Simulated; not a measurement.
Q: The mean radii <r> (bohr) of the occupied orbitals of an atom or ion are listed with their occupations. All-electron calculation, Dirac Kohn-Sham, PBE, spin-unpolarised, spherical densities, finite nucleus; Fermi nuclear charge, rms radius of each element as measured or else 0.836 A^(1/3) + 0.57 fm. Program: a radial shooting solver on a logarithmic mesh with Libxc functionals.

| orbital | occ. | <r> |
|---|---|---|
| 1s1/2 | 2 | 0.01388 |
| 2s1/2 | 2 | 0.05749 |
| 2p1/2 | 2 | 0.04660 |
| 2p3/2 | 4 | 0.05668 |
| 3s1/2 | 2 | 0.1495 |
| 3p1/2 | 2 | 0.1405 |
| 3p3/2 | 4 | 0.1586 |
| 3d3/2 | 4 | 0.1368 |
| 3d5/2 | 6 | 0.1422 |
| 4s1/2 | 2 | 0.3244 |
| 4p1/2 | 2 | 0.3226 |
| 4p3/2 | 4 | 0.3579 |
| 4d3/2 | 4 | 0.3540 |
| 4d5/2 | 6 | 0.3645 |
| 4f5/2 | 6 | 0.3513 |
| 4f7/2 | 8 | 0.3563 |
| 5s1/2 | 2 | 0.6454 |
| 5p1/2 | 1.66667 | 0.6626 |
| 5p3/2 | 3.33333 | 0.7193 |
| 6f5/2 | 0.428571 | 1.467 |
| 6f7/2 | 0.571429 | 1.474 |

Name the element and its charge. Open shells, if any, are shared by 2j + 1.

A: Z = 91, protactinium, charge +23: Pa23+ in [Kr] 4d10 4f14 5s2 5p5 6f1. The 1s radius gives Z: for a bare nucleus <r> = (2 gamma + 1)/(2Z) with gamma = sqrt(1 - (Z/c)^2), 0.01371 bohr for Z = 91, and screening makes it slightly larger (0.01388 here). The occupations add up to 68, and the charge is Z minus that.

Timing: the calculation behind this took 0.11 s of wall time on one thread (processor not recorded).
